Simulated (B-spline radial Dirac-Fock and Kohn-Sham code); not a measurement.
## Elastic scattering of 100 keV electrons by the free fermium atom

The computed values come from a B-spline atomic structure program: relativistic (Dirac) partial waves in the static field of the Dirac-Fock atom with Furness-McCarthy exchange, without polarisation or absorption potentials.

| θ (°) | dσ/dΩ (a₀²/sr) | Sherman function |
| --- | --- | --- |
| 0 | 1080 | 0.000 |
| 1 | 208 | 0.000 |
| 2 | 50.2 | 0.000 |
| 3 | 16.3 | 0.000 |
| 5 | 3.41 | 0.000 |
| 7 | 1.18 | 0.000 |
| 10 | 0.370 | 0.000 |
| 15 | 0.0986 | -0.001 |
| 20 | 0.0363 | 0.002 |
| 25 | 0.0164 | 0.011 |
| 30 | 0.00853 | 0.028 |
| 40 | 0.00311 | 0.074 |
| 50 | 0.00151 | 0.096 |
| 60 | 0.000906 | 0.056 |
| 70 | 0.000625 | -0.046 |
| 80 | 0.000471 | -0.184 |
| 90 | 0.000378 | -0.327 |
| 100 | 0.000316 | -0.452 |
| 110 | 0.000274 | -0.540 |
| 120 | 0.000244 | -0.581 |
| 130 | 0.000224 | -0.572 |
| 140 | 0.000209 | -0.516 |
| 150 | 0.000200 | -0.422 |
| 160 | 0.000194 | -0.297 |
| 170 | 0.000190 | -0.154 |
| 180 | 0.000189 | 0.000 |

Problem. What integrated cross sections go with this distribution?

Solution. The total elastic cross section is 1.06 a₀², the first transport cross section 0.00781 a₀² and the second, weighted with (3/2) sin²θ, 0.0160 a₀². The mean deflection is ⟨1 − cos θ⟩ = 0.00735, and 0.15 % of the collisions scatter beyond 90°.

Phase shifts modulo π (rad) for κ = −1 to −5: -1.085, 0.590, -0.117, -0.570, -0.895.
